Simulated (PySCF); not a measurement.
A series of related compounds: B(CO)H3 (SMILES [H]B([H])([H])<-[C-]#[O+]); B(PF3)H3 (SMILES [H]B([H])([H])<-P(F)(F)F); B(NMe2Et)H3, C4H14BN; SMILES [H]B([H])([H])<-n1ccccc1, C5H8BN; B(AsH3)H3, AsBH6; SMILES [H]B([H])([H])<-N(C)C, C2H10BN; `[H]B([H])([H])<-P`, BH6P; SMILES [H]B([H])([H])<-NC, CH8BN; SMILES [H]B([H])([H])<-O, BH5O; `[H]B([H])([H])<-N`, BH6N; `[H]B([H])([H])<-S(C)C`, C2H9BS; B(NH2tBu)H3, C4H14BN.

- KT2/pcSseg-1 with gauge-including orbitals
- geometry: PBE0-D3(BJ)/def2-SVP
- run in PySCF 2.14
- one averaged value for each set of equivalent atoms, one computed conformer, no solvent, relativity neglected

References, each an isolated molecule treated in the same way: 11B (σ = 99.90 ppm) against BF3·OEt2.

How does the 11B shift change along the series?

Results:


```tsv
compound	change	δ (ppm)	HOMO–LUMO gap (eV)
B(CO)H3	donor: NH3 to CO	-61.3	5.92
B(PF3)H3	donor: NH3 to PF3	-54.5	7.32
B(NMe2Et)H3	donor: NH3 to NMe2Et	-15.0	6.27
B(py)H3	donor: NH3 to py	-14.3	3.32
B(AsH3)H3	donor: NH3 to AsH3	-44.4	6.67
B(NHMe2)H3	donor: NH3 to NHMe2	-16.1	6.06
B(PH3)H3	donor: NH3 to PH3	-51.6	6.86
B(NH2Me)H3	donor: NH3 to NH2Me	-20.1	5.89
B(H2O)H3	donor: NH3 to H2O	1.6	5.48
B(NH3)H3	base	-22.9	5.69
B(SMe2)H3	donor: NH3 to SMe2	-26.2	6.09
B(NH2tBu)H3	donor: NH3 to NH2tBu	-26.9	5.72
```

Relativistic effects, spin–orbit coupling among them, are left out; they matter for As and for the light atoms bonded to it.

Time and hardware: 12 timed runs behind this (KT2/pcSseg-1 NMR shielding; inputs of 6 to 20 atoms) needed 1.8 to 89 s of wall time each (median 7.1 s), on one thread of AMD EPYC (where recorded). Some hosts were shared with other jobs.
